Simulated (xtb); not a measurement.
C$_{6}$H$_{5}$O, charge -1, singlet, geometry from GFN2-xTB (a state made from the parent by changing its charge); GFN2-xTB (xtb).

xtb was given this input:
```
$ xtb mol.xyz --gfn 2 --chrg -1 --acc 0.1 --json

# file mol.xyz
12

O      2.18772998     0.77056568     0.14399269
C      1.00035485     0.35234655     0.06584167
C     -0.04515596     1.09306027    -0.57422134
C     -1.33445772     0.62980775    -0.65437662
C     -1.69626729    -0.59746192    -0.11164545
C     -0.71393632    -1.35129632     0.51955478
C      0.58051804    -0.90449420     0.60945797
H      0.21270579     2.05532444    -1.00614464
H     -2.09237270     1.23364712    -1.15282369
H     -2.71799632    -0.95733692    -0.17889393
H     -0.98055295    -2.31599781     0.95056891
H      1.33004280    -1.51193511     1.10768575
```

What the program printed (banner, timings and long lists left out):

```
   ID    Z sym.   atoms
    1    8 O      1
    2    6 C      2-7
    3    1 H      8-12

           -------------------------------------------------
          |                Calculation Setup                |
           -------------------------------------------------

           -------------------------------------------------
          |                 G F N 2 - x T B                 |
           -------------------------------------------------

          ...................................................
          :                      SETUP                      :
          :.................................................:
          :  # basis functions                  33          :
          :  # atomic orbitals                  33          :
          :  # shells                           19          :
          :  # electrons                        36          :
          :  max. iterations                   250          :
          :  Hamiltonian                  GFN2-xTB          :
          :  restarted?                      false          :
          :  GBSA solvation                  false          :
          :  PC potential                    false          :
          :  electronic temp.          300.0000000     K    :
          :  accuracy                    0.1000000          :
          :  -> integral cutoff          0.3500000E+02      :
          :  -> integral neglect         0.1000000E-08      :
          :  -> SCF convergence          0.1000000E-06 Eh   :
          :  -> wf. convergence          0.1000000E-04 e    :
          :  Broyden damping             0.4000000          :
          :  net charge                         -1          :
          :  unpaired electrons                  0          :
          ...................................................

 iter      E             dE          RMSdq      gap      omega  full diag
   1    -19.8795164 -0.198795E+02  0.475E+00    3.98       0.0  T
   2    -19.9419341 -0.624177E-01  0.223E+00    3.10       1.0  T
   3    -19.9415520  0.382181E-03  0.137E+00    3.31       1.0  T
   4    -19.9475427 -0.599073E-02  0.515E-01    3.25       1.0  T
   5    -19.9492564 -0.171372E-02  0.787E-02    3.25       1.0  T
   6    -19.9492608 -0.442386E-05  0.402E-02    3.26       1.0  T
   7    -19.9492647 -0.389522E-05  0.146E-02    3.26       2.0  T
   8    -19.9492654 -0.654105E-06  0.627E-03    3.25       4.6  T
   9    -19.9492655 -0.157157E-06  0.317E-03    3.26       9.1  T
  10    -19.9492656 -0.507499E-07  0.198E-03    3.26      14.6  T
  11    -19.9492656 -0.339160E-07  0.164E-04    3.26     176.5  T
  12    -19.9492656 -0.171923E-09  0.707E-05    3.26     408.5  T
  13    -19.9492656 -0.302194E-10  0.680E-06    3.26    4247.4  T

   *** convergence criteria satisfied after 13 iterations ***

         :::::::::::::::::::::::::::::::::::::::::::::::::::::
         ::                     SUMMARY                     ::
         :::::::::::::::::::::::::::::::::::::::::::::::::::::
         :: total energy             -19.645801404328 Eh    ::
         :: gradient norm              0.000059036964 Eh/a0 ::
         :: HOMO-LUMO gap              3.256018448794 eV    ::
         ::.................................................::
         :: SCC energy               -19.949256960985 Eh    ::
         :: -> isotropic ES            0.152743401974 Eh    ::
         :: -> anisotropic ES          0.015526255489 Eh    ::
         :: -> anisotropic XC          0.006130700747 Eh    ::
         :: -> dispersion             -0.009856028029 Eh    ::
         :: repulsion energy           0.303455556657 Eh    ::
         :: add. restraining           0.000000000000 Eh    ::
         :: total charge              -1.000000000000 e     ::
         :::::::::::::::::::::::::::::::::::::::::::::::::::::

           -------------------------------------------------
          |                Property Printout                |
[...]
        21                          0.1120163               3.0481
        22                          0.2849657               7.7543
        23                          0.3037940               8.2667
        24                          0.3289224               8.9504
        25                          0.3626487               9.8682
        26                          0.3802972              10.3484
        27                          0.4397881              11.9672
        28                          0.5695553              15.4984
        29                          0.6057498              16.4833
       ...                                ...                  ...
        33                          0.8804550              23.9584
      -------------------------------------------------------------
                  HL-Gap            0.1196565 Eh            3.2560 eV
             Fermi-level           -0.0866187 Eh           -2.3570 eV

     #   Z          covCN         q      C6AA      α(0)
     1   8 O        0.857    -0.616    26.517     6.904
     2   6 C        2.829     0.181    24.110     8.046
     3   6 C        2.917    -0.100    30.509     9.058
     4   6 C        2.913    -0.049    29.221     8.864
     5   6 C        2.916    -0.088    30.204     9.012
     6   6 C        2.913    -0.049    29.221     8.864
     7   6 C        2.917    -0.100    30.509     9.058
     8   1 H        0.925    -0.025     3.531     2.938
     9   1 H        0.925    -0.042     3.897     3.087
    10   1 H        0.925    -0.046     3.998     3.127
    11   1 H        0.925    -0.042     3.897     3.087
    12   1 H        0.925    -0.025     3.531     2.938

 Mol. C6AA /au·bohr⁶  :       2212.514571
 Mol. C8AA /au·bohr⁸  :      52914.069549
 Mol. α(0) /au        :         74.984094

Wiberg/Mayer (AO) data.
largest (>0.10) Wiberg bond orders for each atom

 ---------------------------------------------------------------------------
     #   Z sym  total        # sym  WBO       # sym  WBO       # sym  WBO
 ---------------------------------------------------------------------------
     1   8 O    1.786 --     2 C    1.467     3 C    0.105     7 C    0.105
     2   6 C    3.971 --     1 O    1.467     7 C    1.205     3 C    1.205
     3   6 C    3.976 --     4 C    1.516     2 C    1.205     8 H    0.972
                             1 O    0.105
     4   6 C    3.986 --     3 C    1.516     5 C    1.387     9 H    0.969
     5   6 C    3.966 --     4 C    1.387     6 C    1.387    10 H    0.971
     6   6 C    3.986 --     7 C    1.516     5 C    1.387    11 H    0.969
     7   6 C    3.976 --     6 C    1.516     2 C    1.205    12 H    0.972
                             1 O    0.105
     8   1 H    0.999 --     3 C    0.972
     9   1 H    0.998 --     4 C    0.969
    10   1 H    0.998 --     5 C    0.971
    11   1 H    0.998 --     6 C    0.969
    12   1 H    0.999 --     7 C    0.972
 ---------------------------------------------------------------------------

Topologies differ in total number of bonds
Writing topology from bond orders to xtbtopo.mol

molecular dipole:
                 x           y           z       tot (Debye)
 q only:       -1.426      -0.502      -0.094
   full:       -1.749      -0.616      -0.115       4.723
molecular quadrupole (traceless):
                xx          xy          yy          xz          yz          zz
 q only:      -10.902      -5.786       3.015      -2.020       1.819       7.887
  q+dip:      -11.222      -6.391       4.741      -1.054      -0.748       6.481
   full:      -12.057      -6.648       4.270      -1.649       0.515       7.787

           -------------------------------------------------
          | TOTAL ENERGY              -19.645801404328 Eh   |
          | GRADIENT NORM               0.000059036964 Eh/α |
          | HOMO-LUMO GAP               3.256018448794 eV   |
           -------------------------------------------------

normal termination of xtb
```
